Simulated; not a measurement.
`O[SiH2]C=S` → `OC=S` + `[SiH2]` at 500 K and 1 bar (silylene formation by 1,1-elimination).

Calculated with an electronic-structure code (gas phase, PBE0-D4/def2-TZVP geometries, no zero-point term in ΔE). CCSD(T)/CBS adds triple-zeta CCSD(T) − MP2 to the extrapolated MP2 energy (def2 sets, frozen cores). This one scheme is used for every species. Each species was taken in one conformer, which may not be the lowest.

| species | CCSD(T)/CBS energy (Eh) | H − E (kJ/mol) | S (J/(mol·K)) |
| --- | --- | --- | --- |
| `O[SiH2]C=S` | -802.50269 | 163.6 | 369.6 |
| `OC=S` | -512.17609 | 105.6 | 289.8 |
| `[SiH2]` | -290.19011 | 48.0 | 226.5 |

H − E and S are ideal-gas, rigid-rotor, harmonic terms from PBE0-D4/def2-TZVP, for one conformer and one mirror image of each species. 1 Eh = 2625.50 kJ/mol, R = 8.31446 J/(mol·K).

Problem. By hand: ΔE, ΔH, ΔS and ΔG.

Solution. ΔE = (-512.17609) + (-290.19011) − (-802.50269) = 0.13649 Eh = 358.4 kJ/mol. Δ(H − E) = 105.6 + 48.0 − 163.6 = -10.0, so ΔH = 348.4 kJ/mol. ΔS = 289.8 + 226.5 − 369.6 = 146.7 J/(mol·K). ΔG = 348.4 − 500 × (146.7)/1000 = 275.0 kJ/mol.

Problem. By hand: the equilibrium constant, and the temperature at which ΔG would vanish if ΔH and ΔS stayed fixed.

Solution. log₁₀ K = −ΔG/(RT ln 10) = -28.7. ΔG = 0 at ΔH/ΔS = 2375 K.

The number of gas molecules changes by +1, which sets the sign of ΔS. A doubt of 5 kJ/mol in ΔE shifts log₁₀ K by 0.5 here. Other conformers and mirror images would add mixing entropy, several J/(mol·K) or more a flexible species. These are equilibria of isolated gas molecules and say nothing of rates. Largest T1 diagnostic: 0.018 (customary marks: 0.02 for closed shells, 0.045 for open ones).

Wall-clock times of runs on species here (3 to 8 atoms): PBE0-D4/def2-TZVP relaxation (3 runs), 1.3 to 33 s each; PBE0-D4/def2-TZVP vibrational analysis (3 runs), 0.9 s to 2.2 min each. They ran on 2 threads of Arm Neoverse V1 or Intel Xeon Platinum 8259CL (where recorded). Some hosts were shared with other jobs. The program was a development build.
